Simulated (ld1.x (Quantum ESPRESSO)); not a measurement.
**carbon (C): PAW pseudisation with PBE, scalar-relativistic reference atom.**

```json
{"Element": "carbon", "Generator": "ld1.x (Quantum ESPRESSO) 7.5", "Type": "PAW", "Functional": "PBE", "Relativity": "scalar-relativistic", "Frozen core": "[He]", "Valence charge": "4", "Reference configuration": "2s2 2p0 (charge +2)", "Partial waves": "2s (bound): rcut 0.75, rcutus 0.85 bohr; 2s channel at -2.25 Ry: rcut 0.75, rcutus 0.85 bohr; 2p (bound, empty): rcut 1.40, rcutus 1.75 bohr; 2p channel at -1.45 Ry: rcut 1.40, rcutus 1.75 bohr; 3d channel at 0.15 Ry: rcut 1.30, rcutus 1.70 bohr; 3d channel at 2.9 Ry: rcut 1.30, rcutus 1.70 bohr", "Local potential": "all-electron potential smoothed inside 0.65 bohr (lloc = -1)", "Core correction": "a·sin(br)/r model core inside 0.60 bohr", "Augmentation charge": "PSQ, inside the norm-conserving radii"}
```

All-electron outer shells of the reference configuration (PBE, scalar-relativistic, ld1.x):

| shell | level (eV) | outermost node (bohr) | outermost maximum (bohr) |
| --- | --- | --- | --- |
| 2s | -40.38 | 0.37 | 1.13 |
| 2p | -31.77 | – | 1.02 |

Does this generation succeed?

No. ld1.x (Quantum ESPRESSO) 7.5 stopped with "find_q: problem finding q": no Bessel wave vectors were found for the pseudised augmentation function at its matching radius.

The run behind this lasted 0.08 s of wall time on one thread (processor not recorded).
